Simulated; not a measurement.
Two members of one family (Series CuX(IH)), computed with an electronic-structure code in the gas phase. Binding counts from free atoms in the multiplicity of their measured ground term, without zero-point energy. Names give formal oxidation states. A dash marks a value that wasn't run or was left out as unsound. The structures are stationary points that may keep the symmetry of their start.

First: Cu(IH)(OH) (singlet, charge 0, r2SCAN-D4/def2-SVP geometry).

```xyz
12

Cu    2.138    0.031    0.200
C     0.314   -0.017   -0.005
N    -0.420   -0.589   -1.009
C    -1.784   -0.429   -0.840
C    -1.940    0.270    0.321
N    -0.664    0.504    0.799
H     0.019   -1.069   -1.784
H    -2.518   -0.816   -1.542
H    -2.837    0.611    0.830
H    -0.443    1.005    1.651
O     3.911    0.018    0.296
H     4.224    0.482    1.082
```

```
            level  HOMO (eV)  LUMO (eV)  gap (eV)  vertical IE (eV)  vertical triplet (eV)  binding per atom (eV)
  PBE-D4/def2-SVP      -3.55      -0.88      2.67                 –                      –                   4.50
 PBE-D4/def2-TZVP      -4.15      -1.22      2.93              7.32                   3.64                   4.42
PBE-D4/def2-TZVPD      -4.32      -1.35      2.97                 –                      –                   4.43
 PBE0-D4/def2-SVP      -4.92      -0.05      4.86                 –                      –                   4.31
PBE0-D4/def2-TZVP      -5.49      -0.32      5.17              7.41                   3.78                   4.24
```

Metal–donor distances: 1 × C 1.84 Å, 1 × O 1.77 Å.

Second: Cu(IH)(SH) (singlet, charge 0, r2SCAN-D4/def2-SVP geometry).

```xyz
12

Cu   -1.449   -1.322   -0.831
C    -0.220   -0.104   -0.144
N    -0.178    1.250   -0.316
C     0.880    1.846    0.346
C     1.547    0.836    0.973
N     0.863   -0.324    0.660
H    -0.864    1.741   -0.877
H     1.070    2.916    0.319
H     2.434    0.850    1.602
H     1.115   -1.251    0.979
S    -2.891   -2.683   -1.647
H    -2.308   -3.758   -1.063
```

Estimate how these quantities change from the first to the second (second minus first).


| level | Δ HOMO (eV) | Δ LUMO (eV) | Δ gap (eV) | Δ vertical IE (eV) | Δ vertical triplet (eV) | Δ binding per atom (eV) |
| --- | --- | --- | --- | --- | --- | --- |
| PBE-D4/def2-SVP | -0.16 | -0.28 | -0.11 | – | – | -0.11 |
| PBE-D4/def2-TZVP | 0.04 | -0.23 | -0.27 | -0.27 | -0.03 | -0.12 |
| PBE-D4/def2-TZVPD | 0.04 | -0.22 | -0.26 | – | – | -0.12 |
| PBE0-D4/def2-SVP | 0.13 | -0.26 | -0.39 | – | – | -0.08 |
| PBE0-D4/def2-TZVP | 0.34 | -0.23 | -0.57 | -0.24 | 0.10 | -0.09 |

Metal–donor distances: 1 × C 1.86 Å, 1 × S 2.14 Å.

Wall times with 12 atoms in the input: PBE-D4/def2-SVP single point (2 runs), 1.4 to 1.9 s each; PBE0-D4/def2-SVP single point (2 runs), 2.1 to 2.4 s each; PBE-D4/def2-TZVP single point (6 runs), 3.2 to 8.5 s each; PBE-D4/def2-TZVPD single point (4 runs), 4.7 to 18 s each; PBE0-D4/def2-TZVP single point (6 runs), 4.5 to 81 s each; r2SCAN-D4/def2-SVP relaxation (2 runs), 12 to 73 s each. They ran on 4 threads of Arm Neoverse V2 or Intel Xeon Platinum 8223CL. Launch command of the longest: `dft run in.yaml --threads 4 --pin off --events-out ev --progress --plain --max-ram 4787MiB`. This isn't a like-for-like benchmark. The hosts were shared with other jobs. The program was a development build.
